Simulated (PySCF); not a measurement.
An EPR property job and its printed output. Input:

```
{"job": {"kind": "epr", "basis": "pcH-1"}, "charge": 0, "multiplicity": 2}
O      2.791455    -0.377775     0.452718
C      1.624165    -0.203753     0.210850
O      0.790449    -1.244980     0.007340
C     -0.604182    -0.958110    -0.022469
C     -0.930356     0.473521    -0.459944
Si     0.681667     1.422687    -0.068486
H     -0.991362    -1.141681     0.987827
H     -1.038567    -1.702895    -0.693520
H     -1.175534     0.494042    -1.521804
H     -1.804380     0.836007     0.076757
H      0.662070     2.405607     1.004767
```

Method: UKS B3LYP, pcH-1 on C H O Si, non-relativistic, mean-field spin-orbit, GIAO in PySCF 2.14.0. Isolated species at its GFN2-xTB geometry (one conformer only). A GFN2-xTB geometry isn't a minimum of the functional, and hyperfine couplings can be far from their values at a DFT geometry, by a factor of two or more for some ions and for spin on atoms past the first row.

Output of the driver script. The program numbers atoms from 0.

```
UKS, coarse grid
  cycle   1  E = -557.04848432  |g| = 7.06e-01
  cycle   2  E = -555.70648576  |g| = 1.74e+00
  cycle   3  E = -557.17717069  |g| = 3.78e-01
  cycle   4  E = -557.23402394  |g| = 1.34e-01
  cycle   5  E = -557.24006500  |g| = 5.93e-02
  cycle   6  E = -557.24154079  |g| = 1.63e-02
  cycle   7  E = -557.24167135  |g| = 3.47e-03
  cycle   8  E = -557.24167998  |g| = 2.00e-03
  cycle   9  E = -557.24168254  |g| = 5.70e-04
UKS, final grid
  cycle   1  E = -557.24166835  |g| = 7.46e-04
  cycle   2  E = -557.24166801  |g| = 1.28e-03
  cycle   3  E = -557.24166859  |g| = 2.75e-04
  cycle   4  E = -557.24166862  |g| = 5.42e-05
  cycle   5  E = -557.24166863  |g| = 4.98e-05
  cycle   6  E = -557.24166863  |g| = 1.65e-05
E = -557.24166863 Eh   <S^2> = 0.7524 (exact 0.7500)
g shifts (ppm)      1          2          3
  rmc          -146       -146       -146
  gc             15         57         60
  oz_so         -74        631       3499
  total        -205        543       3414
hyperfine (MHz)  atom isotope    a_iso     a_fc   dipolar eigenvalues
    0   17O      -2.38      -2.38    -15.47      6.49      8.98
    1   13C      21.35      21.37     -5.35     -1.28      6.63
    2   17O      -5.03      -5.03     -8.76      3.13      5.62
    3   13C      11.86      11.86     -1.50     -0.73      2.23
    4   13C      13.72      13.69     -4.07     -2.92      6.99
    5  29Si    -498.35    -499.34   -172.87     84.76     88.11
    6    1H       1.39       1.39     -1.61     -1.39      3.00
    7    1H       0.64       0.63     -1.49     -1.02      2.51
    8    1H      29.91      29.91     -4.38     -3.14      7.52
    9    1H      16.79      16.78     -3.16     -0.86      4.02
   10    1H      58.98      58.96     -9.58      1.66      7.93
```

|g| in the SCF lines is the orbital gradient. In the g block, columns 1 to 3 are the principal axes in rising order; rmc is the relativistic mass correction, gc the gauge correction and oz_so the orbital-Zeeman/spin–orbit term. a_fc is the Fermi-contact part of a_iso, the rest being spin–orbit.

(1) Is the state sound, as far as the log shows?

(2) What are the principal g values and g_iso?

(3) Which couplings shape the isotropic spectrum at natural abundance (0.05 mT or more)? Keep the log's numbering.

(4) How large is the spin–orbit part of a_iso for atom 5 (29Si)?

## Answers

(1) The SCF converged after 15 cycles in all, 9 of them on the coarse grid; no stability test was run. The unrestricted determinant has ⟨S²⟩ = 0.7524 (exact 0.7500), so spin contamination is small.

(2) Adding the total shifts to 2.002319 gives 2.00211, 2.00286, 2.00573; their mean shift is 1251 ppm, so g_iso = 2.00357.

(3) atom 10 (1H, I = 1/2): 59.0 MHz = 2.10 mT in magnitude, a 1:1 doublet; atoms 8, 9 (1H, I = 1/2): mean 23.3 MHz = 0.83 mT in magnitude, a 1:2:1 triplet. Together 6 lines to first order. Nuclei that the bonding pattern makes equivalent are averaged, as if the motion that swaps them (rotation, inversion, ring flip) were fast. The 1H value of +23.3 MHz is a mean of couplings from 16.8 to 29.9 MHz in this one geometry, not an average over conformers.

(4) a_iso − a_fc = -498.35 − (-499.34) ≈ +1.00 MHz.

The species is `O=C1OCC[SiH]1` [radical]. The run used 210 basis functions and 12 iterations of the response equations.
Labels such as C1 count atoms from 1, the log's own numbers from 0.

Cost: the PySCF run behind this (11 atoms in its input) took 43 s (wall time) on one thread of Arm Neoverse V1, with a peak memory of 0.72 GiB. The host was shared, so the time is rough.
